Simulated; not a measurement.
All-electron atom: Ra+ in [Rn] 7f1 (not the ground configuration). All-electron calculation, scalar-relativistic Kohn-Sham, PBE, spin-polarised, spherical densities, point nucleus; open shells are filled with parallel spins first (spin-orbit coupling, left out, can overturn this in heavy ions). Program: a radial shooting solver on a logarithmic mesh with Libxc functionals.

Unscreened Slater integrals over Kohn-Sham orbitals (hartree). They are taken over the spin-up orbitals.

integral,value
"F0(7f,7f)",0.056446
"F2(7f,7f)",0.029394
"F4(7f,7f)",0.020784
"F6(7f,7f)",0.016198
"F0(7f,6p)",0.083226
"F2(7f,6p)",0.0095399
"G2(7f,6p)",0.0037376
"G4(7f,6p)",0.0028917
"F0(7f,6s)",0.084891
"G3(7f,6s)",0.0047477
"F0(7f,5d)",0.088046
"F2(7f,5d)",0.0084522
"F4(7f,5d)",0.0047455
"G1(7f,5d)",0.0085280
"G3(7f,5d)",0.0052281
"G5(7f,5d)",0.0037089
"F0(6p,6p)",0.43638
"F2(6p,6p)",0.23892
"F0(6p,6s)",0.47729
"G1(6p,6s)",0.29819
"F0(6p,5d)",0.53347
"F2(6p,5d)",0.17529
"G1(6p,5d)",0.055832
"G3(6p,5d)",0.051646
"F0(6s,6s)",0.53858
"F0(6s,5d)",0.63499
"G2(6s,5d)",0.11596
"F0(5d,5d)",0.90386
"F2(5d,5d)",0.47881
"F4(5d,5d)",0.32452

Derived for the open shells (J is the average intra-shell exchange parameter used in DFT+U). 7f: F4/F2 = 0.707, F6/F2 = 0.551, J = (286 F2 + 195 F4 + 250 F6)/6435 = 0.002566 hartree.

Cost: the calculation behind this took 0.49 s of wall time on one thread (processor not recorded).
